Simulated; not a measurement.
Reaction (formal exchange of groups at the Sn–C bond): `C[C](=N)[SnH3]` + `N[CH2][SnH3]` → `[SnH3][CH2][SnH3]` + `CC(=N)N`

Isolated molecules relaxed with PBE0-D4/def2-TZVP; ΔE leaves out vibrations. CBS: MP2 limit from def2 TZ/QZ plus the TZ coupled-cluster correction, frozen cores. DFT in def2-TZVPP. def2 core potentials past Kr. For Sn outer-core shells are correlated without core-valence functions, which leaves a few kJ/mol of doubt a bond. Each species was taken in one conformer, which may not be the lowest.

`C[C](=N)[SnH3]`:

Z-matrix (Å, degrees):
```
C
C 1 1.495
H 1 1.095 2 110.4
H 1 1.092 2 110.3 3 -121.1
H 1 1.095 2 110.4 3 117.8
N 2 1.265 1 119.5 3 121.1
Sn 2 2.181 1 117.6 3 -58.9
H 6 1.020 2 112.8 1 -180.0
H 7 1.708 2 111.2 1 -60.6
H 7 1.708 2 111.2 1 60.6
H 7 1.710 2 105.6 1 180.0
```

`N[CH2][SnH3]`:

Z-matrix (Å, degrees):
```
C
Sn 1 2.157
N 1 1.455 2 109.3
H 1 1.099 2 109.2 3 127.2
H 1 1.093 2 106.3 3 -117.6
H 2 1.706 1 110.5 3 70.9
H 2 1.712 1 108.1 3 -48.5
H 2 1.712 1 110.9 3 -167.7
H 3 1.013 1 111.2 2 -175.6
H 3 1.012 1 111.2 2 65.2
```

`[SnH3][CH2][SnH3]`:

Z-matrix (Å, degrees):
```
Sn
C 1 2.141
H 1 1.709 2 109.5
H 1 1.710 2 110.3 3 120.2
H 1 1.709 2 109.5 3 -119.6
Sn 2 2.141 1 115.2 3 59.7
H 2 1.092 1 108.4 3 -178.7
H 2 1.092 1 108.4 3 -61.9
H 6 1.709 2 109.5 1 -59.7
H 6 1.709 2 109.5 1 59.9
H 6 1.710 2 110.3 1 -179.9
```

`CC(=N)N`:

```xyz
10

C    -0.943    0.558    0.604
C     0.230   -0.258    0.153
N     0.874   -0.958    0.998
N     0.467   -0.200   -1.203
H    -1.087    0.416    1.672
H    -0.777    1.620    0.403
H    -1.849    0.256    0.072
H     1.642   -1.464    0.556
H     1.350   -0.547   -1.538
H     0.093    0.578   -1.717
```

```csv
species,B2PLYP energy (Eh)
`C[C](=N)[SnH3]`,-349.14689
`N[CH2][SnH3]`,-311.06755
`[SnH3][CH2][SnH3]`,-471.00921
`CC(=N)N`,-189.24390
```

Task: Work out ΔE.

Result: ΔE = (-471.00921) + (-189.24390) − (-349.14689) − (-311.06755) = -0.03867 Eh = -101.5 kJ/mol. CCSD(T)/CBS gives -101.0 kJ/mol.

Largest T1 diagnostic among the species: 0.014.

From PBE to PBE0 (25 % exact exchange), in def2-TZVPP and without D4, ΔE moves by −7.5 kJ/mol.

Wall-clock times of runs on species here (10 to 11 atoms): PBE0-D4/def2-TZVPP single point (4 runs), 2.1 to 9.5 s each; PBE0-D4/def2-TZVP relaxation (4 runs), 22 to 75 s each; PBE0-D4/def2-TZVP vibrational analysis (3 runs), 2 to 6.9 min each; CCSD(T)/def2-TZVPP single point (4 runs), 91 s to 6.6 min each. They ran on 2 to 4 threads of various Arm Neoverse and Intel Xeon processors. The hosts were shared with other jobs. The program was a development build.
